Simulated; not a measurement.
Isomers of C₄H₉Al, relaxed with PBE0-D4/def2-TZVP; electronic energies, one conformer each and not always the lowest. Functionals use def2-TZVPP; CBS adds triple-zeta CCSD(T) − MP2 to the MP2 limit of def2-TZVPP and def2-QZVPP.

Problem. Order them by energy at frozen-core CCSD(T)/CBS, lowest first. (Best estimate.)
A. `CC/C=[CH]/[AlH2]`
B. `C=[CH][Al]([CH3])[CH3]`
C. `C=[C](C)[AlH][CH3]`
D. `C[CH]1[CH2][Al]1[CH3]`
E. `[CH3][AlH][CH]1CC1`

Solution. B (0.0 kcal/mol), C (9.2 kcal/mol), E (16.4 kcal/mol), A (17.4 kcal/mol), D (29.8 kcal/mol).

Problem. How do PBE-D4, PBE0-D4, B2PLYP, r2SCAN-D4 place them (kcal/mol, against `C=[CH][Al]([CH3])[CH3]`)? (Best estimate.)

Solution. Computed: 
```csv
isomer,PBE-D4,PBE0-D4,B2PLYP,r2SCAN-D4
`C[CH]1[CH2][Al]1[CH3]`,25.2,25.4,30.3,27.4
`[CH3][AlH][CH]1CC1`,13.5,12.0,17.1,14.5
`C=[C](C)[AlH][CH3]`,8.3,8.3,9.1,9.3
`CC/C=[CH]/[AlH2]`,17.2,16.7,17.3,18.3
```

Wall times of runs on species here: CCSD(T)/def2-TZVPP single point (5 runs), 2.8 to 4.1 min each. They ran on 4 threads of Arm Neoverse V1 or Arm Neoverse V2. Shared hosts; development build.
